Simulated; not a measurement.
All-electron atom: the einsteinium ion Es93+ in [He] 2s2 2p2 (the NIST ground configuration).

Method: Dirac Kohn-Sham, BLYP, spin-unpolarised, spherical densities, point nucleus; open shells are shared between the two j in proportion to 2j + 1; computed with a radial shooting solver on a logarithmic mesh with Libxc functionals.

Energy parts (hartree):
total: -16904.2441
kinetic: 24192.2149
electron-nucleus: -41491.4752
Hartree: 536.0476
exchange-correlation: -141.0313

Orbitals (lengths in bohr, moments of r in powers of bohr):
\begin{tabular}{lrrr}
orbital & occ. & eigenvalue (hartree) & <r> \\ \hline
1s1/2 & 2 & -5578.125 & 0.01213 \\
2s1/2 & 2 & -1395.394 & 0.04883 \\
2p1/2 & 0.666667 & -1376.587 & 0.03889 \\
2p3/2 & 1.33333 & -1156.559 & 0.04945 \\
3s1/2 & 0 & -583.9146 & 0.1194 \\
3p1/2 & 0 & -577.4692 & 0.1097 \\
3p3/2 & 0 & -514.6398 & 0.1261 \\
3d3/2 & 0 & -508.5597 & 0.1050 \\
3d5/2 & 0 & -494.2839 & 0.1099 \\
\end{tabular}

The highest occupied level is 2p3/2 at -31472 eV. The density falls to 0.001 e/bohr^3 at r = 0.22 bohr.

The run behind this took 0.07 s of wall time on one thread (processor not recorded).
